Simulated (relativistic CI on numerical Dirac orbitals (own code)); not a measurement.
Mt⁴⁺ (6d5) in a crystal field

Calculated by Dirac-Coulomb-Breit CI, orbitals from a KLI potential per configuration, model QED (radiative potential, 1s self-energy scaled to tabulated hydrogen-like ionisation energies), valence Slater integrals scaled by 0.7, one configuration in a parametric crystal field (own radial code).

Field parameters in Wybourne normalisation: D3d B²₀ = −7Dσ, B⁴₀ = −14Dq − 21Dτ, B⁴₃ = −14√(10/7) Dq; D4h B²₀ = −7Ds, B⁴₀ = 21(Dq − Dt), B⁴₄ = 21√(5/14) Dq; Oh B⁴₀ = 21Dq, B⁴₄ = √(5/14) B⁴₀; Td as Oh with Dq negative (B⁴₀ = 21Dq, B⁴₄ = √(5/14) B⁴₀). The field is a parameter set, without covalency.

S is read from ⟨S²⟩ = S(S + 1).

Powder χT (cm³ K mol⁻¹) by Van Vleck's formula, with temperature-independent terms:

| Field | 2 K | 5 K | 10 K | 20 K | 50 K | 100 K | 200 K | 300 K |
| --- | --- | --- | --- | --- | --- | --- | --- | --- |
| D3d, 10Dq = 26450, Dσ = -720, Dτ = -190 cm⁻¹ | 0.427 | 0.427 | 0.428 | 0.429 | 0.434 | 0.442 | 0.457 | 0.473 |
| D4h, 10Dq = 23350, Ds = 250, Dt = -30 cm⁻¹ | 0.44 | 0.44 | 0.441 | 0.443 | 0.448 | 0.456 | 0.472 | 0.489 |
| D4h, 10Dq = 25400, Ds = 2450, Dt = 880 cm⁻¹ | 0.453 | 0.454 | 0.455 | 0.457 | 0.464 | 0.474 | 0.495 | 0.517 |
| Oh, 10Dq = 37550 cm⁻¹ | 0.426 | 0.427 | 0.427 | 0.429 | 0.432 | 0.439 | 0.452 | 0.465 |
| Td, 10Dq = -16900 cm⁻¹ | 0.69 | 0.691 | 0.692 | 0.695 | 0.703 | 0.717 | 0.745 | 0.773 |
| Td, 10Dq = -19400 cm⁻¹ | 0.559 | 0.56 | 0.561 | 0.563 | 0.571 | 0.583 | 0.607 | 0.632 |
| Td, 10Dq = -19500 cm⁻¹ | 0.554 | 0.555 | 0.556 | 0.559 | 0.566 | 0.578 | 0.602 | 0.627 |

For D4h, 10Dq = 25400, Ds = 2450, Dt = 880 cm⁻¹: what effective moment follows at 300 K?

μ_eff = √(8χT) = 2.03 μB. The ground level has S = 0.99; the spin-only moment for S = 1/2 is 1.73 μB. The difference comes from the orbital moment, spin-orbit mixing of terms and temperature-independent paramagnetism, all larger in this ionic model than in covalent complexes.
